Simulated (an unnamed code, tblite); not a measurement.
Forces on SnHEt3 (C6H16Sn) at its r2SCAN-D4/def2-SVP geometry. Charge 0, multiplicity 1.

In the def2 sets Sn takes a core potential; there is no spin–orbit coupling. The xTB rows come from tblite.

GFN1-xTB (tblite), largest force 0.50 eV/Å:

```xyz
23
positions Å, forces eV/Å
Sn    0.077    0.155    0.311    0.075    0.145    0.297
H     0.461    0.900    1.827   -0.041   -0.081   -0.165
C     1.747   -1.107   -0.289    0.321   -0.023   -0.378
C     2.077   -2.202    0.722    0.086   -0.316    0.296
H     2.616   -0.448   -0.456   -0.266   -0.365    0.121
H     1.491   -1.539   -1.272    0.182    0.053    0.454
H     2.928   -2.824    0.391   -0.242    0.278   -0.032
H     2.346   -1.783    1.706   -0.117   -0.022   -0.384
H     1.225   -2.884    0.883    0.218    0.317   -0.141
C    -0.255    1.715   -1.170   -0.373    0.155   -0.289
C     0.952    2.628   -1.373    0.355    0.257   -0.056
H    -1.139    2.293   -0.851    0.418   -0.116   -0.175
H    -0.535    1.213   -2.113    0.192    0.321    0.319
H     0.754    3.409   -2.128   -0.090   -0.291    0.210
H     1.235    3.145   -0.441   -0.193   -0.244   -0.256
H     1.838    2.068   -1.714   -0.381    0.075    0.130
C    -1.723   -1.044    0.560   -0.130   -0.478   -0.045
C    -2.928   -0.240    1.042   -0.344    0.241    0.135
H    -1.484   -1.858    1.265   -0.225    0.340   -0.230
H    -1.930   -1.525   -0.412   -0.063    0.216    0.437
H    -3.824   -0.873    1.160    0.356    0.063   -0.079
H    -2.738    0.237    2.018    0.059   -0.211   -0.337
H    -3.194    0.565    0.336    0.204   -0.314    0.166
```

GFN2-xTB (tblite), largest force 0.56 eV/Å:

```
Sn 0.107 0.207 0.423
H -0.056 -0.111 -0.225
C 0.475 -0.223 -0.187
C 0.133 -0.295 0.222
H -0.252 -0.388 0.129
H 0.141 0.049 0.419
H -0.337 0.343 0.004
H -0.144 -0.069 -0.497
H 0.314 0.367 -0.155
C -0.188 0.408 -0.329
C 0.273 0.268 -0.091
H 0.431 -0.095 -0.189
H 0.189 0.273 0.297
H -0.066 -0.377 0.291
H -0.227 -0.300 -0.362
H -0.462 0.146 0.152
C -0.390 -0.383 0.110
C -0.339 0.151 0.126
H -0.252 0.342 -0.224
H -0.047 0.216 0.387
H 0.452 0.133 -0.094
H 0.036 -0.268 -0.447
H 0.210 -0.395 0.240
```

PBE0-D4/def2-TZVP (unnamed code), largest force 0.33 eV/Å:

```
Sn -0.028 -0.055 -0.111
H -0.022 -0.043 -0.088
C 0.027 0.093 -0.173
C 0.043 -0.141 0.124
H -0.254 -0.196 0.068
H 0.070 0.113 0.300
H -0.230 0.178 0.075
H -0.081 -0.096 -0.277
H 0.223 0.200 -0.054
C -0.184 -0.060 -0.043
C 0.151 0.117 -0.031
H 0.273 -0.162 -0.083
H 0.100 0.150 0.274
H 0.038 -0.218 0.203
H -0.091 -0.155 -0.245
H -0.254 0.138 0.098
C 0.086 -0.168 -0.061
C -0.155 0.098 0.058
H -0.074 0.253 -0.195
H 0.049 0.156 0.284
H 0.253 0.158 -0.037
H -0.031 -0.136 -0.270
H 0.090 -0.225 0.185
```

Wall time with 23 atoms in the input: PBE0-D4/def2-TZVP single point in the unnamed code, 4.8 s on one NVIDIA H100 GPU, with 2 threads of AMD EPYC 7R13. The hosts and some GPUs were shared with other jobs. The unnamed code was a development build.
